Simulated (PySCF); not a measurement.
**Atomic charges by several schemes**

GeH3(NEt2), C₄H₁₃GeN.
Geometry (PBE0-D3(BJ)/def2-SVP, Å), atoms numbered from 1 in this order:
```xyz
19
C4H13GeN angstrom
Ge     0.9288    1.8660    0.6847
H      0.5289    2.1460    2.1453
H      2.4582    1.8083    0.5163
H      0.3834    3.0111   -0.2096
N      0.2750    0.2067    0.2646
C     -1.0309   -0.1883    0.7469
C     -2.2099    0.3566   -0.0544
C      0.7867   -0.5087   -0.8875
C      1.3894   -1.8628   -0.5371
H     -1.1311    0.1278    1.8002
H     -1.0838   -1.2924    0.7702
H     -2.2200    1.4583   -0.0419
H     -2.1632    0.0374   -1.1073
H     -3.1676    0.0040    0.3600
H     -0.0029   -0.6423   -1.6548
H      1.5596    0.1050   -1.3811
H      2.2182   -1.7402    0.1765
H      0.6458   -2.5274   -0.0706
H      1.7726   -2.3717   -1.4359
```

Density: PBE0/pcSseg-1 (pcSseg-2 on Ge) (PySCF); schemes: Mulliken, IAO, Hirshfeld and ESP-fitted. One conformer (not necessarily the lowest) at the PBE0-D3(BJ)/def2-SVP geometry, without solvent, vibrations or thermal averaging. The calculation is non-relativistic, for germanium too.

**Question.** What partial charge does each atom carry?

**Answer.** In e:

| atom | environment | Mulliken | IAO | Hirshfeld | ESP-fitted |
| --- | --- | --- | --- | --- | --- |
| Ge1 | germanium bonded to N and 3 H | +0.303 | +0.590 | +0.342 | +0.244 |
| H2 | hydrogen on Ge1 | -0.020 | -0.095 | -0.072 | -0.031 |
| H3 | hydrogen on Ge1 | -0.018 | -0.094 | -0.072 | -0.033 |
| H4 | hydrogen on Ge1 | -0.039 | -0.123 | -0.086 | -0.069 |
| N5 | nitrogen bonded to 2 C and Ge | -0.717 | -0.478 | -0.178 | -0.590 |
| C6 | carbon bonded to C, N and 2 H | -0.036 | -0.136 | -0.025 | +0.356 |
| C7 | carbon bonded to C and 3 H | -0.291 | -0.422 | -0.124 | -0.307 |
| C8 | carbon bonded to C, N and 2 H | -0.042 | -0.131 | -0.023 | +0.416 |
| C9 | carbon bonded to C and 3 H | -0.271 | -0.414 | -0.122 | -0.460 |
| H10 | hydrogen on C6 | +0.119 | +0.131 | +0.035 | -0.009 |
| H11 | hydrogen on C6 | +0.111 | +0.125 | +0.035 | -0.026 |
| H12 | hydrogen on C7 | +0.121 | +0.133 | +0.035 | +0.087 |
| H13 | hydrogen on C7 | +0.114 | +0.133 | +0.036 | +0.080 |
| H14 | hydrogen on C7 | +0.110 | +0.136 | +0.041 | +0.057 |
| H15 | hydrogen on C8 | +0.105 | +0.112 | +0.029 | -0.040 |
| H16 | hydrogen on C8 | +0.116 | +0.128 | +0.037 | 0.000 |
| H17 | hydrogen on C9 | +0.116 | +0.139 | +0.036 | +0.111 |
| H18 | hydrogen on C9 | +0.113 | +0.132 | +0.036 | +0.123 |
| H19 | hydrogen on C9 | +0.107 | +0.134 | +0.040 | +0.094 |

Mean size of the charges over all atoms: IAO 0.199 e, ESP-fitted 0.165 e, Mulliken 0.151 e, Hirshfeld 0.074 e. Each set sums to the total charge, 0, to within 0.001 e. The ESP scheme fits charges at the nuclei, held to the total charge, to the electrostatic potential on points at 1.4 to 2.0 times the van der Waals radii. The Hirshfeld scheme divides the density at each point in proportion to the densities of the neutral, spherically averaged free atoms.

Lowest charge. All schemes agree: Mulliken N5 (-0.717); IAO N5 (-0.478); Hirshfeld N5 (-0.178); ESP-fitted N5 (-0.590).

Highest charge. The schemes don't all agree: Mulliken Ge1 (+0.303); IAO Ge1 (+0.590); Hirshfeld Ge1 (+0.342); ESP-fitted C8 (+0.416).

**Question.** How closely do the schemes follow one another over all atoms?

**Answer.** Correlation coefficient and root-mean-square difference: IAO with Hirshfeld 0.94, 0.152 e; Mulliken with IAO 0.90, 0.107 e; Mulliken with Hirshfeld 0.80, 0.147 e; Mulliken with ESP-fitted 0.75, 0.162 e; IAO with ESP-fitted 0.65, 0.205 e; Hirshfeld with ESP-fitted 0.61, 0.192 e.

**Question.** Sum the charges by element, for elements with more than one atom.

**Answer.** 
| element | atoms | Mulliken | IAO | Hirshfeld | ESP-fitted |
| --- | --- | --- | --- | --- | --- |
| H | 13 | +1.053 | +0.992 | +0.131 | +0.341 |
| C | 4 | -0.640 | -1.103 | -0.295 | +0.005 |

Run time: the PBE0/pcSseg-1 Ge:pcSseg-2 NMR shielding run behind this (19 atoms in its input) took 44 s (wall time) on one thread of Arm Neoverse V1, with a peak memory of 1.1 GiB. The host was shared, so the time is rough.
